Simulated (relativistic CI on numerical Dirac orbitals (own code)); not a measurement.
# Electric-dipole transitions in Sg⁶¹⁺

These numbers are calculated, not measured: Dirac-Coulomb-Breit CI, separate exchange-only KLI orbitals for each configuration, a model potential for QED, unscaled Slater integrals (own radial code, finite nucleus).

CI space (outside the closed core [Ar] 3d10): 4s²4p⁶4d⁹, 4s²4p⁶4d⁸4f, 4s²4p⁵4d¹⁰, 4s²4p⁵4d⁹4f, 4s4p⁶4d¹⁰, 4s4p⁶4d⁹4f, 4s²4p⁶4d⁸5s, 4s²4p⁶4d⁷4f5s, 4s²4p⁶4d⁸5p, 4s²4p⁵4d⁹5s, 4s²4p⁶4d⁸5f, 4s²4p⁶4d⁷5s5p, 4p⁶4d¹⁰4f, 4s²4p⁵4d⁹5d, 4s²4p⁶4d⁸6p, 4p⁶4d¹⁰5p, 4p⁶4d⁹4f², 4p⁶4d⁸4f³, 4p⁵4d¹⁰4f², 4p⁵4d⁹4f³, 4p⁶4d⁸4f²5s, 4s²4p⁶4d⁷5s², 4s²4p⁶4d⁶4f5s², 4s²4p⁵4d⁷4f5s², 4s4p⁶4d⁷4f5s², 4p⁶4d¹⁰5s, 4p⁵4d¹⁰4f5s. Double excitations out of closed p, d and f shells are left out; levels of such configurations are missing from the list, as are those of other unlisted configurations, and high levels can miss mixing partners. These lack a partner that the ground configuration has and come out too high: 4s²4p⁶4d⁸5p, 4s²4p⁵4d⁹5s, 4s²4p⁶4d⁸5f, 4s²4p⁵4d⁹5d, 4s²4p⁶4d⁸6p.

| λ vac (Å) | Lower | Upper | A (s⁻¹) | gf | Branching (%) |
| --- | --- | --- | --- | --- | --- |
| 8.0073 | 4s²4p⁶4d⁹ ²D5/2 [1] | 4s²4p⁵4d⁹5s ²F°7/2 [297] | 1.29e+13 | 9.91e-01 | 94.1 |
| 9.2285 | 4s²4p⁶4d⁹ ²D5/2 [1] | 4s²4p⁶4d⁸5p ²F°7/2 [186] | 1.45e+13 | 1.48e+00 | 99.6 |
| 9.2597 | 4s²4p⁶4d⁹ ²D3/2 [2] | 4s²4p⁶4d⁸5p ²D°3/2 [202] | 2.27e+13 | 1.16e+00 | 99.7 |
| 12.900 | 4s²4p⁶4d⁹ ²D3/2 [2] | 4s²4p⁵4d¹⁰ ²P°1/2 [159] | 4.01e+13 | 2.00e+00 | 100.0 |
| 12.928 | 4s²4p⁶4d⁸4f ²K°15/2 [54] | 4s²4p⁵4d⁹4f ²I13/2 [207] | 2.24e+13 | 7.85e+00 | 59.9 |
| 12.940 | 4s²4p⁶4d⁸4f ²K°13/2 [37] | 4s²4p⁵4d⁹4f ²I11/2 [193] | 2.27e+13 | 6.83e+00 | 61.0 |
| 23.504 | 4s²4p⁶4d⁹ ²D5/2 [1] | 4s²4p⁶4d⁸4f ²P°3/2 [69] | 1.41e+13 | 4.66e+00 | 99.9 |
| 23.820 | 4s²4p⁶4d⁹ ²D5/2 [1] | 4s²4p⁶4d⁸4f ²F°7/2 [68] | 1.04e+13 | 7.05e+00 | 100.0 |
| 23.821 | 4s²4p⁶4d⁹ ²D5/2 [1] | 4s²4p⁶4d⁸4f ²D°5/2 [67] | 8.89e+12 | 4.54e+00 | 99.3 |
| 23.899 | 4s²4p⁶4d⁹ ²D5/2 [1] | 4s²4p⁶4d⁸4f ²D°5/2 [63] | 1.59e+12 | 8.16e-01 | 100.0 |
| 23.914 | 4s²4p⁶4d⁹ ²D3/2 [2] | 4s²4p⁶4d⁸4f ²F°5/2 [83] | 1.10e+13 | 5.67e+00 | 100.0 |
| 24.200 | 4s²4p⁶4d⁹ ²D3/2 [2] | 4s²4p⁶4d⁸4f ²D°3/2 [82] | 8.82e+12 | 3.10e+00 | 100.0 |
| 26.924 | 4s²4p⁶4d⁸4f ²F°5/2 [3] | 4s²4p⁵4d⁹4f ⁴D3/2 [97] | 2.38e+12 | 1.03e+00 | 44.2 |
| 26.988 | 4s²4p⁶4d⁸4f ⁴P°3/2 [4] | 4s²4p⁵4d⁹4f ⁴P1/2 [99] | 4.99e+12 | 1.09e+00 | 87.6 |
| 27.068 | 4s²4p⁶4d⁸4f ²H°11/2 [20] | 4s²4p⁵4d⁹4f ²G9/2 [120] | 2.55e+12 | 2.80e+00 | 50.9 |
| 27.093 | 4s²4p⁶4d⁸4f ⁴I°15/2 [15] | 4s²4p⁵4d⁹4f ⁴H13/2 [116] | 4.60e+12 | 7.08e+00 | 79.7 |
| 27.122 | 4s²4p⁶4d⁸4f ²I°13/2 [6] | 4s²4p⁵4d⁹4f ²H11/2 [101] | 4.76e+12 | 6.29e+00 | 82.7 |
| 27.173 | 4s²4p⁶4d⁸4f ⁴F°7/2 [5] | 4s²4p⁵4d⁹4f ⁴F5/2 [96] | 2.66e+12 | 1.77e+00 | 50.4 |
| 27.183 | 4s²4p⁶4d⁸4f ⁴H°13/2 [18] | 4s²4p⁵4d⁹4f ⁴G11/2 [118] | 3.47e+12 | 4.61e+00 | 64.2 |
| 27.266 | 4s²4p⁶4d⁸4f ⁴H°11/2 [9] | 4s²4p⁵4d⁹4f ⁴G9/2 [102] | 4.12e+12 | 4.59e+00 | 73.7 |
| 27.279 | 4s²4p⁶4d⁸4f ²H°9/2 [12] | 4s²4p⁵4d⁹4f ²G7/2 [104] | 2.37e+12 | 2.11e+00 | 53.7 |
| 27.284 | 4s²4p⁶4d⁸4f ⁴G°11/2 [24] | 4s²4p⁵4d⁹4f ²G9/2 [123] | 2.64e+12 | 2.95e+00 | 55.2 |
| 27.364 | 4s²4p⁶4d⁸4f ⁴G°9/2 [7] | 4s²4p⁵4d⁹4f ²G7/2 [98] | 3.63e+12 | 3.26e+00 | 69.8 |
| 28.546 | 4s²4p⁶4d⁸4f ⁴G°9/2 [7] | 4s²4p⁵4d⁹4f ⁴G9/2 [89] | 1.13e+12 | 1.38e+00 | 66.2 |
| 28.707 | 4s²4p⁶4d⁸4f ²H°9/2 [12] | 4s²4p⁵4d⁹4f ²H9/2 [95] | 1.66e+12 | 2.05e+00 | 63.2 |
| 28.965 | 4s²4p⁶4d⁸4f ²I°13/2 [6] | 4s²4p⁵4d⁹4f ²I13/2 [87] | 1.06e+12 | 1.86e+00 | 82.9 |
| 29.259 | 4s²4p⁶4d⁹ ²D3/2 [2] | 4s²4p⁶4d⁸4f ²D°3/2 [71] | 1.95e+12 | 1.00e+00 | 97.8 |
| 29.740 | 4s²4p⁶4d⁹ ²D3/2 [2] | 4s²4p⁶4d⁸4f ²F°5/2 [70] | 1.31e+12 | 1.04e+00 | 73.1 |
| 29.821 | 4s²4p⁶4d⁹ ²D5/2 [1] | 4s²4p⁶4d⁸4f ²F°5/2 [28] | 1.31e+12 | 1.05e+00 | 100.0 |
| 29.822 | 4s²4p⁶4d⁹ ²D5/2 [1] | 4s²4p⁶4d⁸4f ²F°7/2 [27] | 1.29e+12 | 1.37e+00 | 100.0 |

Terms are leading LS components. Brackets give the number of a level in order of energy, since labels repeat. The list gives strong lines, with weight on those to low levels, without lines whose two gauges differ by over a factor of 2.5, among the lowest 400 of 8065 levels, so that lines to higher ones, which can be the strongest, are missing. Levels whose partners in the same complex of configurations lie outside the list can be far off, and so can their lines. Rates are taken at the computed energies, electric ones in the length gauge.

At this charge energies of transitions that change n are usually good to better than 1 %, and those within a shell (Δn = 0) to a few per cent.

LS names give the leading component of a level, which can be under half, so a name can repeat, a term be missing and a line seem to break the LS rules.

Time and hardware: the run behind this took 4.7 s (wall time) on one thread of AMD EPYC 9R45 (Zen 5). The host was shared with other jobs.
